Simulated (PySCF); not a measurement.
All values below come from PBE-D3(BJ)/def2-TZVP // B3LYP-D3(BJ)/def2-TZVP in PySCF. Gas-phase values, no solvent. Excitations are Tamm–Dancoff values on a coarser integration grid. The basis has no diffuse functions, so Rydberg states are missing or too high.

Reference species (SMILES): `BrC(F)(F)F` (neutral, multiplicity 1).

| Quantity | Value |
|---|---|
| T1 excitation (TDA) | 5.31 eV |
| brightest of the four lowest singlets (TDA) | 8.83 eV |
| dipole moment | 0.25 D |

Changed species: `ClC(F)(F)F` (X = chloro; the reference has X = bromo).

Question: What does the change do to the T1 excitation (TDA), brightest of the four lowest singlets (TDA) and dipole moment?

Answer: the T1 excitation (TDA) increases by 1.43 eV, to 6.74 eV; the brightest of the four lowest singlets (TDA) goes up by 1.02 eV, to 9.85 eV; the dipole moment hardly moves.
